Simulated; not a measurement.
Reaction (silylene formation by 1,1-elimination): `C[Si](O)(F)Cl` → `CF` + `O[Si]Cl`

Computed with an electronic-structure code on PBE0-D4/def2-TZVP structures; ΔE is electronic, products minus reactants. CCSD(T)/CBS is the MP2 limit (def2-TZVPP, def2-QZVPP) plus CCSD(T) − MP2 in def2-TZVPP, frozen cores. This one scheme is used for every species. DFT in def2-TZVPP. HSE06 is defined as in plane-wave codes. One conformer a species, not always the lowest.

| level | ΔE (kcal/mol) |
| --- | --- |
| r2SCAN-D4 | 98.8 |
| HSE06-D4 | 94.8 |
| RPA@PBE/def2-TZVPP | 87.9 |
| MP2/def2-QZVPP | 101.0 |

What does CCSD(T)/CBS give? (Estimate.)

The program gave: +96.3 kcal/mol. The listed levels differ from it by 2.5, -1.5, -8.4, 4.7 kcal/mol.

What do rigid-rotor, harmonic-oscillator terms from PBE0-D4/def2-TZVP frequencies (298.15 K, 1 bar) make of the CCSD(T)/CBS value? (Best estimate.)

The program gave: ΔZPE = -0.9 kcal/mol, ΔH = +95.8 kcal/mol, ΔS = 156 J/(mol·K), ΔG = +84.6 kcal/mol.

Largest T1 diagnostic among the species: 0.014.

From PBE to PBE0 (25 % exact exchange), in def2-TZVPP and without D4, ΔE moves by +5.9 kcal/mol. The D4 term adds +3.7 kcal/mol with B3LYP and +2.0 kcal/mol with PBE0; it sums over pairs of atoms, weighted by their polarisabilities, and B3LYP, whose exchange is more repulsive, gets the larger term.

B3LYP here is the variant with VWN-RPA as its local correlation; programs differ in this.

CCSD(T)/CBS has its own doubt, a few kJ/mol and more with outer-core shells, so smaller differences from it don't rank the levels.

Wall times of runs on species here (4 to 9 atoms): PBE0-D4/def2-TZVPP single point (3 runs), 0.55 to 2.7 s each on 2 to 4 threads; r2SCAN-D4/def2-TZVPP single point (3 runs), 1.4 to 4.3 s each on 2 to 4 threads; MP2/def2-QZVPP single point, 16 s on 4 threads; CCSD(T)/def2-QZVPP single point (2 runs), 16 to 39 s each on 2 threads. The processor wasn't recorded. The program was a development build.
